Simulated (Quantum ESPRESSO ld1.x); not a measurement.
The numbers below are computed, except where a source is named.
Species: Cm0.75+. Configuration: [Rn] 5f(up 3.5, down 3.5) 6d(up 0.5, down 0.5) 7s(up 1, down 0.25) (fractional occupations, a model configuration). Code: ld1.x of Quantum ESPRESSO 7.5. Model: scalar-relativistic Kohn-Sham, LDA (Slater exchange, VWN5 correlation), spin-polarised, spherical densities, point nucleus.

Normalised radial functions P(r) = r R(r), r in bohr:

```
   r/bohr * 7s down, o 6d up (the largest magnitude, 0.624, reaches the edge; | marks zero, & curves that meet)
 0.001865                             o *
 0.002548                             o *
 0.003509                             o *
 0.004833                             o *
 0.006602                             o *
 0.009092                             o*
  0.01252                             &
  0.01724                            *|o
  0.02356                           * |o
  0.03244                          *  | o
  0.04467                           * |  o
  0.06103                             *    o
  0.08405                             |   * o
   0.1157                             |   &
   0.1581                            &|
   0.2178                      o*     |
   0.2999                       o  *  |
   0.4097                             | o   *
   0.5642                             |      *   o
    0.777                        *    |        o
    1.061                *        o   |
    1.462          o             *    |
    2.013  o                          |             *
     2.75   o                         |                         *
    3.787          o                  |                       *
    5.216                   o         |             *
    7.125                          o  |    *
    9.812                            o|*
```

7s down: eigenvalue -8.506 eV, 6 radial nodes at r = 0.0142, 0.0590, 0.152, 0.331, 0.696, 1.60 bohr, <r> = 3.58 bohr, 90 % of the charge inside 5.20 bohr. 6d up: eigenvalue -6.670 eV, 3 radial nodes at r = 0.146, 0.386, 0.978 bohr, <r> = 2.89 bohr, 90 % of the charge inside 4.50 bohr.

Run time: the calculation behind this needed 1.9 s of wall time on one thread (processor not recorded).
